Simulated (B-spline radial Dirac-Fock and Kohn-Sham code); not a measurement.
Scattering functions of Fm⁵⁴⁺

System: the Fm⁵⁴⁺ ion, [Kr] 4d10.

These are calculated numbers from a radial B-spline solver; the model is relativistic Hartree-Fock (Dirac-Fock) wave functions, averaged over the configuration. f₀ is the Fourier transform of the spherical electron density, S the Waller-Hartree incoherent function, and s = sin θ/λ. The electron scattering factor follows from the Mott-Bethe formula f_e = 0.023934 Å⁻¹·(Z − f₀)/s².

| s (Å⁻¹) | f₀ | S | f_e (Å) |
| --- | --- | --- | --- |
| 0 | 46.000 | 0.000 | – |
| 0.05 | 45.964 | 0.030 | 517.320 |
| 0.1 | 45.856 | 0.118 | 129.589 |
| 0.15 | 45.676 | 0.265 | 57.786 |
| 0.2 | 45.427 | 0.467 | 32.654 |
| 0.25 | 45.110 | 0.724 | 21.020 |
| 0.3 | 44.726 | 1.031 | 14.699 |
| 0.35 | 44.280 | 1.385 | 10.887 |
| 0.4 | 43.774 | 1.782 | 8.411 |
| 0.45 | 43.211 | 2.219 | 6.712 |
| 0.5 | 42.595 | 2.690 | 5.496 |
| 0.6 | 41.224 | 3.719 | 3.908 |
| 0.7 | 39.694 | 4.832 | 2.946 |
| 0.8 | 38.045 | 5.997 | 2.317 |
| 0.9 | 36.314 | 7.186 | 1.882 |
| 1 | 34.538 | 8.375 | 1.567 |
| 1.1 | 32.754 | 9.548 | 1.330 |
| 1.2 | 30.993 | 10.696 | 1.147 |
| 1.4 | 27.643 | 12.894 | 0.884 |
| 1.6 | 24.650 | 14.963 | 0.704 |
| 1.8 | 22.093 | 16.916 | 0.575 |
| 2 | 19.985 | 18.765 | 0.479 |
| 2.5 | 16.335 | 22.895 | 0.320 |
| 3 | 14.050 | 26.211 | 0.229 |
| 3.5 | 12.220 | 28.768 | 0.172 |
| 4 | 10.512 | 30.790 | 0.134 |
| 5 | 7.641 | 33.908 | 0.088 |
| 6 | 5.887 | 36.278 | 0.063 |

f₀ starts at the number of electrons, 46, and has fallen to half at s ≈ 1.73 Å⁻¹. The sum of ⟨r²⟩ over the electrons is 1.963 bohr². For an ion f_e diverges as s goes to zero, because of the net charge.
